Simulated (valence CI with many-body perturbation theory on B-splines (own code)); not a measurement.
# E1 line list for Bk65+

Method: configuration interaction combined with many-body perturbation theory (CI+MBPT): four valence electrons over a frozen Dirac-Fock core [Ar] 3d10, a basis of 11 s, 11 p, 10 d, 8 f, 5 g, 2 h functions for each j, with the one-electron correlation potential Σ1, the two-electron term Σ2, the three-electron term Σ3, Breit, model QED; selected CI, second order for the rest, scaled by the run's own slope (own B-spline code, finite nucleus).

No measured spectrum was set against this ion. As an estimate, large intervals hold to a few tenths of a per cent, small ones and those within an open d or f shell to about a per cent. Among the levels kept, up to 570 cm⁻¹ of a level comes from second order outside the variational space, and about a tenth of that is noise between levels of different J, which matters for small intervals.

Lines 1 to 50 of 579 in falling wavelength, among levels below 1688.8 eV, chosen from the strongest by gf and those to the six lowest levels. Wavelengths and rates use the calculated energies. Electric multipoles are in the length gauge, E1 and E2 with the static RPA response of the core. Weak lines are less certain than strong ones. Lines between different terms over intervals too small for the method are left out, as are lines whose strength nearly cancels. The highest levels of a list are the least certain.

Levels are named by their leading jj configuration (3d3/2^4 stands for four electrons in 3d with j = 3/2), which in mixed levels can hold well under half, so a name can repeat and another be missing. Letters in brackets count levels of one name in rising energy.

```
λ vac (nm)                           Upper                           Lower   A (s⁻¹)  S (a.u.) with core polarisation  S without
     9.358          (4s 4p1/2 4d3/2^2) J=3              (4s^2 4d3/2^2) J=2  1.88e+10                         5.34e-02   5.62e-02
     8.713      (4s 4p1/2 4p3/2 4d3/2) J=4          (4s^2 4p3/2 4d3/2) J=3  2.49e+10                         7.33e-02   7.72e-02
     8.658      (4s 4p1/2 4d3/2 4d5/2) J=5          (4s^2 4d3/2 4d5/2) J=4  2.83e+10                         9.98e-02   1.05e-01
     8.391  (4s 4p1/2 4p3/2 4f5/2) J=4 [b]          (4s^2 4p3/2 4f5/2) J=3  1.60e+10                         4.21e-02   4.43e-02
     8.354      (4s 4p1/2 4p3/2 4f5/2) J=5          (4s^2 4p3/2 4f5/2) J=4  2.85e+10                         9.03e-02   9.50e-02
     8.129          (4s 4p1/2 4d5/2^2) J=5              (4s^2 4d5/2^2) J=4  3.80e+10                         1.11e-01   1.17e-01
     8.106  (4s 4p1/2 4d3/2 4d5/2) J=3 [b]          (4s^2 4d3/2 4d5/2) J=3  1.98e+10                         3.64e-02   3.83e-02
     8.066      (4s 4p1/2 4p3/2 4f7/2) J=6          (4s^2 4p3/2 4f7/2) J=5  4.19e+10                         1.41e-01   1.48e-01
     7.996      (4s 4p1/2 4p3/2 4d5/2) J=5          (4s^2 4p3/2 4d5/2) J=4  3.53e+10                         9.80e-02   1.03e-01
     7.959  (4s 4p1/2 4p3/2 4f7/2) J=5 [b]          (4s^2 4p3/2 4f7/2) J=4  3.69e+10                         1.01e-01   1.06e-01
     7.919      (4s 4p1/2 4d5/2^2) J=3 [a]              (4s^2 4d5/2^2) J=2  4.11e+10                         7.05e-02   7.41e-02
     7.918          (4s 4p1/2^2 4p3/2) J=2          (4s^2 4p1/2 4p3/2) J=2  2.94e+10                         3.61e-02   3.80e-02
     7.864  (4s 4p1/2 4p3/2 4f5/2) J=4 [a]          (4s^2 4d3/2 4d5/2) J=4  1.85e+10                         4.00e-02   4.21e-02
     7.847  (4s 4p1/2 4p3/2 4d5/2) J=4 [c]          (4s^2 4p3/2 4d5/2) J=3  2.52e+10                         5.41e-02   5.69e-02
     7.847       (4p1/2^2 4p3/2 4d5/2) J=4  (4s 4p1/2 4p3/2 4d5/2) J=3 [c]  2.55e+10                         5.47e-02   5.76e-02
     7.841  (4s 4p1/2 4p3/2 4f7/2) J=4 [b]          (4s^2 4p3/2 4f7/2) J=3  2.56e+10                         5.48e-02   5.76e-02
     7.840          (4s 4p1/2 4p3/2^2) J=3              (4s^2 4p3/2^2) J=2  3.41e+10                         5.69e-02   5.99e-02
     7.835          (4s 4p1/2^2 4f5/2) J=3          (4s^2 4p1/2 4f5/2) J=2  4.34e+10                         7.21e-02   7.58e-02
     7.803          (4s 4p1/2^2 4d5/2) J=3          (4s^2 4p1/2 4d5/2) J=3  3.05e+10                         5.00e-02   5.27e-02
     7.803       (4p1/2^2 4p3/2 4d5/2) J=3  (4s 4p1/2 4p3/2 4d5/2) J=2 [d]  2.93e+10                         4.80e-02   5.06e-02
     7.722          (4s 4p1/2^2 4d5/2) J=3          (4s^2 4p1/2 4d5/2) J=2  4.24e+10                         6.75e-02   7.10e-02
     7.717  (4s 4p1/2 4p3/2 4f5/2) J=3 [b]          (4s^2 4p3/2 4f5/2) J=3  2.43e+10                         3.85e-02   4.06e-02
     7.705  (4s 4p1/2 4p3/2 4f7/2) J=3 [b]          (4s^2 4p3/2 4f7/2) J=3  2.20e+10                         3.48e-02   3.66e-02
     7.672       (4p1/2^2 4p3/2 4d5/2) J=3  (4s 4p1/2 4p3/2 4d5/2) J=3 [d]  3.37e+10                         5.26e-02   5.54e-02
     7.656          (4s 4p1/2^2 4f7/2) J=4          (4s^2 4p1/2 4f7/2) J=4  3.47e+10                         6.92e-02   7.27e-02
     7.656  (4s 4p1/2 4p3/2 4d5/2) J=3 [b]          (4s^2 4p3/2 4d5/2) J=2  2.50e+10                         3.88e-02   4.08e-02
     7.645  (4s 4p1/2 4p3/2 4d3/2) J=3 [c]          (4s^2 4p3/2 4d3/2) J=3  4.43e+10                         6.84e-02   7.20e-02
     7.635          (4s 4p1/2^2 4f7/2) J=4          (4s^2 4p1/2 4f7/2) J=3  5.93e+10                         1.17e-01   1.23e-01
     7.621          (4s 4p1/2^2 4p3/2) J=2          (4s^2 4p1/2 4p3/2) J=1  3.30e+10                         3.60e-02   3.79e-02
     7.607  (4s 4p1/2 4p3/2 4f5/2) J=4 [d]          (4s^2 4p3/2 4f5/2) J=4  3.40e+10                         6.65e-02   7.00e-02
     7.585      (4s 4p1/2 4d5/2^2) J=2 [b]              (4s^2 4d5/2^2) J=2  4.27e+10                         4.60e-02   4.84e-02
     7.536          (4s 4p1/2^2 4d3/2) J=1          (4s^2 4p1/2 4d3/2) J=2  6.74e+10                         4.27e-02   4.49e-02
     7.532       (4p1/2^2 4p3/2 4d5/2) J=4  (4s 4p1/2 4p3/2 4d5/2) J=4 [b]  2.10e+10                         3.99e-02   4.20e-02
     7.520       (4p1/2^2 4p3/2 4d3/2) J=2  (4s 4p1/2 4p3/2 4d3/2) J=2 [b]  3.83e+10                         4.02e-02   4.23e-02
     7.520       (4p1/2^2 4p3/2 4d3/2) J=1  (4s 4p1/2 4p3/2 4d3/2) J=1 [c]  5.26e+10                         3.31e-02   3.48e-02
     7.503  (4s 4p1/2 4p3/2 4d5/2) J=2 [c]          (4s^2 4p3/2 4d5/2) J=1  4.41e+10                         4.60e-02   4.84e-02
     7.481          (4s 4p1/2^2 4f5/2) J=2          (4s^2 4p1/2 4f5/2) J=3  6.89e+10                         7.12e-02   7.49e-02
     7.474      (4s 4p1/2 4d5/2^2) J=4 [b]              (4s^2 4d5/2^2) J=4  3.87e+10                         7.18e-02   7.55e-02
     7.469       (4p1/2^2 4p3/2 4d3/2) J=3  (4s 4p1/2 4p3/2 4d3/2) J=3 [c]  5.51e+10                         7.94e-02   8.35e-02
     7.453  (4s 4p1/2 4p3/2 4d5/2) J=2 [b]          (4s^2 4p3/2 4d5/2) J=2  3.45e+10                         3.53e-02   3.71e-02
     7.404          (4s 4p1/2^2 4f7/2) J=3          (4s^2 4p1/2 4f7/2) J=4  6.84e+10                         9.59e-02   1.01e-01
     7.392          (4s 4p1/2^2 4f5/2) J=3          (4s^2 4p1/2 4f5/2) J=3  4.09e+10                         5.70e-02   6.00e-02
     7.353      (4s 4p1/2 4d5/2^2) J=3 [b]              (4s^2 4d5/2^2) J=4  5.47e+10                         7.51e-02   7.90e-02
     7.315       (4p1/2^2 4p3/2 4d5/2) J=1  (4s 4p1/2 4p3/2 4d5/2) J=2 [c]  8.01e+10                         4.64e-02   4.89e-02
     7.301  (4s 4p1/2 4p3/2 4f7/2) J=3 [d]          (4s^2 4p3/2 4f7/2) J=2  5.85e+10                         7.87e-02   8.26e-02
     7.271          (4s 4p1/2^2 4d3/2) J=2          (4s^2 4p1/2 4d3/2) J=2  4.87e+10                         4.62e-02   4.85e-02
     7.257          (4s 4p1/2^2 4d5/2) J=2          (4s^2 4p1/2 4d5/2) J=3  7.40e+10                         6.98e-02   7.34e-02
     7.247  (4s 4p1/2 4d3/2 4d5/2) J=3 [d]          (4s^2 4d3/2 4d5/2) J=4  3.06e+10                         4.03e-02   4.24e-02
     7.231  (4s 4p1/2 4p3/2 4f7/2) J=4 [c]          (4s^2 4p3/2 4f7/2) J=4  2.85e+10                         4.78e-02   5.02e-02
     7.206  (4s 4p1/2 4p3/2 4d5/2) J=3 [d]          (4s^2 4p3/2 4d5/2) J=3  4.28e+10                         5.53e-02   5.82e-02
```

Run time: the calculation behind this needed 2.8 min of wall time on one thread of Arm Neoverse V1. The host was shared with other jobs.
